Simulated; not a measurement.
Results of a calculation; reference values are marked as such.
Species: Lv I. Configuration: [Rn] 5f14 6d10 7s2 7p4 (a chosen configuration; the ground configuration is not known). Code: a radial shooting solver on a logarithmic mesh with Libxc functionals. Model: scalar-relativistic Kohn-Sham, LDA (Slater exchange, Perdew-Wang correlation), spin-unpolarised, spherical densities, finite nucleus; Fermi nuclear charge, rms radius 6.12 fm (estimated from 0.836 A^(1/3) + 0.57 fm); hard spherical wall at 10 bohr.

Radial electron density D(r) = 4 pi r^2 rho(r):

| r (bohr) | D(r) (e/bohr) |
|---|---|
| 0.00113 | 94.53 |
| 0.001326 | 107.5 |
| 0.001544 | 120.5 |
| 0.001812 | 134.4 |
| 0.002126 | 148.2 |
| 0.002495 | 161.2 |
| 0.002928 | 172.6 |
| 0.003436 | 181.5 |
| 0.004032 | 187.1 |
| 0.004732 | 188.7 |
| 0.005553 | 186.0 |
| 0.006517 | 179.4 |
| 0.007647 | 170.3 |
| 0.008974 | 161.0 |
| 0.01053 | 154.8 |
| 0.01236 | 155.1 |
| 0.0145 | 164.6 |
| 0.01702 | 183.5 |
| 0.01981 | 207.0 |
| 0.02325 | 230.8 |
| 0.02729 | 245.2 |
| 0.03202 | 243.5 |
| 0.03758 | 226.7 |
| 0.04409 | 205.1 |
| 0.05175 | 194.2 |
| 0.06072 | 204.3 |
| 0.07126 | 229.0 |
| 0.08362 | 246.2 |
| 0.09813 | 236.0 |
| 0.1152 | 202.4 |
| 0.1351 | 173.8 |
| 0.1586 | 173.7 |
| 0.1861 | 190.7 |
| 0.2184 | 189.3 |
| 0.2543 | 155.8 |
| 0.2984 | 109.2 |
| 0.3501 | 83.50 |
| 0.4109 | 82.53 |
| 0.4822 | 83.99 |
| 0.5659 | 73.02 |
| 0.664 | 54.96 |
| 0.7793 | 40.05 |
| 0.9145 | 30.69 |
| 1.073 | 23.99 |
| 1.259 | 17.94 |
| 1.478 | 12.60 |
| 1.734 | 8.474 |
| 2.035 | 5.604 |
| 2.388 | 3.696 |
| 2.803 | 2.414 |
| 3.263 | 1.556 |
| 3.829 | 0.9070 |
| 4.493 | 0.4667 |
| 5.273 | 0.2029 |
| 6.188 | 0.07127 |
| 7.261 | 0.01896 |
| 8.521 | 0.003054 |

D(r) has 5 maxima, at r = 0.00462, 0.0291, 0.0863, 0.202, 0.460 bohr, and minima at 0.0113, 0.0522, 0.146, 0.379 bohr, inside which lie 1.75, 10.43, 30.29, 62.89 electrons.

The run behind this took 0.19 s on one thread (processor not recorded).
